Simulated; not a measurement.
Input (PBE0/def2-QZVPP):
A basis named .json is the Basis Set Exchange file of that set.

Input:
```yaml
crystal:
  periodic: [false, false, false]
  atoms:
    - {symbol: Ge, position_ang: [1.15501481, -0.40159227, -0.12991688]}
    - {symbol: O, position_ang: [1.48082589, 0.07183168, -1.69342625]}
    - {symbol: Br, position_ang: [-1.39448804, 0.35075140, 0.50585001]}
basis:
  gaussian:
    orbitals: def2-QZVPP.json
hamiltonian:
  xc: {name: PBE0}
total_charge: -1
```

Output:

```
Functional definition: PBE0
integrals: 0.17 GiB planned
1277 factors; their error is unknown
mean field: 1.39 GiB planned
mean field evaluation 1: about -128598.8607 eV, gradient 3.4e1 eV
mean field evaluation 2: about -128574.1334 eV, gradient 1.2e2 eV
mean field evaluation 4: about -128600.6957 eV, gradient 3.9e0 eV
mean field evaluation 8: about -128601.0385 eV, gradient 4.9e-1 eV
mean field evaluation 16: about -128601.0385 eV, gradient 2.7e-5 eV
mean field -128601.03852066 eV, -4726.0009967197 hartree, gradient 2.7e-5 eV, S^2 0.000000; 0 other end points of the search recorded, 0 dependent functions left out
reference -128601.03854393 eV, -4726.0009975749 hartree; 38, 38 occupied and 197, 197 virtual orbitals, 1277 factors
Total energy: -128601.03854393 eV, -4726.0009975749 hartree
```
